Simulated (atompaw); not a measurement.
**Pseudopotential generation for Cf (Z = 98): PAW (atompaw), LDA (PW92), scalar-relativistic.**

| Quantity | Value |
| --- | --- |
| Element | californium |
| Generator | atompaw 4.2.0.5 |
| Type | PAW |
| Functional | LDA (PW92) |
| Relativity | scalar-relativistic |
| Frozen core | [Xe] 4f14 5d10 6s2 |
| Valence charge | 18 |
| Reference configuration | 5f9 6p6 6d1 7s2 7p0 |
| Partial waves | 7s (bound): rc 3.00 bohr; 7s channel at 0.15 Ry: rc 3.00 bohr; 6p (bound): rc 2.65 bohr; 7p (bound, empty): rc 2.30 bohr; 6d (bound): rc 3.00 bohr; 6d channel at 0.7 Ry: rc 3.00 bohr; 5f (bound): rc 1.35 bohr; 5f channel at 2.1 Ry: rc 1.35 bohr |
| Local potential | bessel scheme, radius 2.95 bohr |
| Core correction | smooth core density matched at 2.25 bohr |
| Augmentation charge | besselshape compensation charge, radius 2.90 bohr; PAW radius 3.00 bohr; waves and projectors: custom polynom2 7 10 vanderbiltortho |

All-electron outer shells of the reference configuration (LDA (PW92), scalar-relativistic, ld1.x):

```csv
shell,level (eV),outermost node (bohr),outermost maximum (bohr)
5d,-131.64,0.39,0.71
6s,-60.36,0.69,1.18
6p,-27.27,0.79,1.42
5f,-8.43,0.38,0.86
7s,-4.87,1.54,3.13
6d,-1.99,0.94,2.20
7p,-1.17,1.99,4.72
```

Calculated quality:

```
Ghost test                                               : no extra level below or beside the all-electron valence levels (s, p, d, f tested) (spherical-Bessel basis up to 400 Ry, 20 bohr box)
Lowest eigenvalue of the overlap operator                : 0.38 (s channel)
Overlap eigenvalues printed by atompaw (projector basis) : 0.00156, 0.291, 2.01, 10.1, 54.9, 122, 457, 849
Share of each valence orbital outside the PAW sphere     : 7s 68 %, 6p 2 %, 7p 94 %, 6d 45 %, 5f 1 %
```

Generation and tests took about 8.7 s on one core of a shared server CPU.
